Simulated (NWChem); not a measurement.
```tsv
	SMILES	formula	geometry optimised at
A	C[S][AlH2]	CH5AlS	PBE0/def2-SVP
B	[SeH][Se]I	HSe2I	PBE0/def2-SVP
C	C[S][InH2]	CH5InS	PBE0/def2-SVP
D	[SeH][Mg][I]	MgHSeI	PBE0/def2-SVP
```

Q: Rank by lowest singlet excitation energy, lowest first, as NWChem gives it at B3LYP/def2-SVPD, TDA; def2 core potentials past Kr. Flexible species stand in one conformer each, which need not be the lowest.

A: B (2.33 eV), D (3.90 eV), C (4.27 eV), A (5.03 eV)
